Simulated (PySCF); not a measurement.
## A survey of ¹⁹F NMR shifts

- coordinates at the GFN2-xTB level
- shielding tensors at PBE0/pcSseg-1 (GIAO)
- program: PySCF 2.14.0 with density-fitted response routines
- non-relativistic, one averaged value for each set of equivalent atoms, no solvent, one computed conformer

Shieldings were converted by a linear fit to measured shifts: ¹⁹F (scatter 6.0 ppm rms, 7.0 ppm with the 5 outliers that the fit left out vs CFCl3, solution or neat liquid, with a term for F on sp3 carbon). A few per cent of atoms miss by over 2 rms, more outside the fitted compound classes.

Q: Give the ¹⁹F shifts of `C=C(F)[C@@H](F)CF`, `F[C@@H]([SiH3])[Si@@H](Cl)C(F)(F)F`.

A: 
```csv
compound,environment,δ (ppm)
[CH2:1]=[C:2]([F:3])[C@@H:4]([F:5])[CH2:6][F:7],F3: vinylic fluorine,-110.8
[CH2:1]=[C:2]([F:3])[C@@H:4]([F:5])[CH2:6][F:7],F5: fluorine on an sp3 carbon,-194.9
[CH2:1]=[C:2]([F:3])[C@@H:4]([F:5])[CH2:6][F:7],F7: fluorine on an sp3 carbon,-217.9
[F:1][C@@H:2]([SiH3:3])[Si@@H:4]([Cl:5])[C:6]([F:7])([F:8])[F:9],F7/8/9: fluorine of a CF3 group (×3),-62.4
[F:1][C@@H:2]([SiH3:3])[Si@@H:4]([Cl:5])[C:6]([F:7])([F:8])[F:9],F1: fluorine on an sp3 carbon,-275.0
```

Q: Match the shifts -47.3, -58.3, -76.7, -114.4 ppm to `O=C(Cl)/C([SiH3])=C/C(F)(F)F`, `C#CC(=O)C(=C)F`, `CS[SiH2]SCSC(F)(F)F`, `C=Cc1c(F)c1=O`.

A: -47.3: CS[SiH2]SCSC(F)(F)F (fluorine of an SCF3 group); -58.3: O=C(Cl)/C([SiH3])=C/C(F)(F)F (fluorine of a CF3 group); -76.7: C=Cc1c(F)c1=O (fluorine on an unsaturated ring); -114.4: C#CC(=O)C(=C)F (vinylic fluorine).

Time and hardware: 6 timed runs behind this (PBE0/pcSseg-1 NMR shielding; inputs of 10 to 17 atoms) needed 13 s to 1.8 min of wall time each (median 39 s), on one thread of various AMD EPYC and Arm Neoverse processors (where recorded). Some hosts were shared with other jobs.
